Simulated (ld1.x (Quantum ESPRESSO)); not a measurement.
# Scattering properties, PAW potential for Au (Z = 79)

gold (Au), PAW, made with ld1.x (Quantum ESPRESSO) 7.5 (PBE, scalar-relativistic). Core [Kr] 4d10, reference 4f14 5s2 5p6 5d10 6s1 6p0. Waves: 5s (bound): rcut 1.35, rcutus 1.60 bohr; 6s (bound): rcut 1.35, rcutus 1.60 bohr; 5p (bound): rcut 1.40, rcutus 1.60 bohr; 6p (bound, empty): rcut 1.40, rcutus 1.60 bohr; 5d (bound): rcut 1.80, rcutus 2.35 bohr; 5d channel at 0.45 Ry: rcut 1.80, rcutus 2.35 bohr; 4f (bound): rcut 0.75, rcutus 0.95 bohr; 4f channel at -3.95 Ry: rcut 0.75, rcutus 0.95 bohr. Local part: all-electron potential smoothed inside 1.85 bohr (lloc = -1). Core correction: Bessel-smoothed model core, default radius (core density twice the valence density). Augmentation charge: BESSEL, radius 0.80 bohr.

The phase is arctan(r·u′/u) with u = r·R(r), unwrapped; energies in Ry, scanned from -10 to 5 Ry. A pole is an energy at which the radial function vanishes at the test radius. The pseudo phase is shifted by a multiple of π to meet the all-electron one at the reference energy, and phase errors are pseudo minus all-electron; the curves can meet again beyond the range given. Levels narrower than the energy grid can be missing from the lists of poles.

```json
{"channel": "s", "radius (bohr)": "2.55", "reference energy (Ry)": "-0.42", "poles, all-electron": "-7.96, 1.76", "poles, pseudo": "-7.96, 1.76", "unbroken range about the reference energy with phases within 0.05 rad": "the whole range", "phase error 1 Ry above the reference energy (rad)": "+0.000"}
{"channel": "p", "radius (bohr)": "2.55", "reference energy (Ry)": "-0.06", "poles, all-electron": "-4.36, 3.56", "poles, pseudo": "-4.36, 3.43", "unbroken range about the reference energy with phases within 0.05 rad": "the whole range", "phase error 1 Ry above the reference energy (rad)": "-0.003"}
{"channel": "d", "radius (bohr)": "2.55", "reference energy (Ry)": "-0.51", "poles, all-electron": "-0.12", "poles, pseudo": "-0.12, 3.10", "unbroken range about the reference energy with phases within 0.05 rad": "below 1.6", "phase error 1 Ry above the reference energy (rad)": "-0.000"}
{"channel": "f", "radius (bohr)": "2.55", "reference energy (Ry)": "-5.96", "poles, all-electron": "3.94", "poles, pseudo": "4.03", "unbroken range about the reference energy with phases within 0.05 rad": "the whole range", "phase error 1 Ry above the reference energy (rad)": "+0.000"}
```

The ghost test of this file was not conclusive.

Phases in the p channel:

```json
{"E (Ry)": "-10.00", "all-electron": "1.442", "pseudo": "1.442"}
{"E (Ry)": "-9.52", "all-electron": "1.439", "pseudo": "1.439"}
{"E (Ry)": "-9.04", "all-electron": "1.435", "pseudo": "1.435"}
{"E (Ry)": "-8.56", "all-electron": "1.431", "pseudo": "1.431"}
{"E (Ry)": "-8.08", "all-electron": "1.426", "pseudo": "1.426"}
{"E (Ry)": "-7.60", "all-electron": "1.421", "pseudo": "1.421"}
{"E (Ry)": "-7.12", "all-electron": "1.415", "pseudo": "1.415"}
{"E (Ry)": "-6.64", "all-electron": "1.408", "pseudo": "1.408"}
{"E (Ry)": "-6.16", "all-electron": "1.400", "pseudo": "1.400"}
{"E (Ry)": "-5.68", "all-electron": "1.390", "pseudo": "1.390"}
{"E (Ry)": "-5.20", "all-electron": "1.375", "pseudo": "1.374"}
{"E (Ry)": "-4.72", "all-electron": "1.335", "pseudo": "1.335"}
{"E (Ry)": "-4.24", "all-electron": "-1.694", "pseudo": "-1.694"}
{"E (Ry)": "-3.76", "all-electron": "-1.761", "pseudo": "-1.761"}
{"E (Ry)": "-3.28", "all-electron": "-1.786", "pseudo": "-1.786"}
{"E (Ry)": "-2.80", "all-electron": "-1.810", "pseudo": "-1.811"}
{"E (Ry)": "-2.32", "all-electron": "-1.839", "pseudo": "-1.839"}
{"E (Ry)": "-1.84", "all-electron": "-1.876", "pseudo": "-1.876"}
{"E (Ry)": "-1.36", "all-electron": "-1.929", "pseudo": "-1.929"}
{"E (Ry)": "-0.88", "all-electron": "-2.012", "pseudo": "-2.012"}
{"E (Ry)": "-0.40", "all-electron": "-2.162", "pseudo": "-2.162"}
{"E (Ry)": "0.08", "all-electron": "-2.493", "pseudo": "-2.494"}
{"E (Ry)": "0.56", "all-electron": "-3.270", "pseudo": "-3.272"}
{"E (Ry)": "1.04", "all-electron": "-4.039", "pseudo": "-4.043"}
{"E (Ry)": "1.52", "all-electron": "-4.367", "pseudo": "-4.371"}
{"E (Ry)": "2.00", "all-electron": "-4.518", "pseudo": "-4.522"}
{"E (Ry)": "2.48", "all-electron": "-4.603", "pseudo": "-4.609"}
{"E (Ry)": "2.96", "all-electron": "-4.660", "pseudo": "-4.668"}
{"E (Ry)": "3.44", "all-electron": "-4.703", "pseudo": "-4.713"}
{"E (Ry)": "3.92", "all-electron": "-4.738", "pseudo": "-4.754"}
{"E (Ry)": "4.40", "all-electron": "-4.770", "pseudo": "-4.794"}
{"E (Ry)": "4.88", "all-electron": "-4.802", "pseudo": "-4.842"}
```

Cost: the run behind this needed 4.5 s of wall time on one thread (processor not recorded).
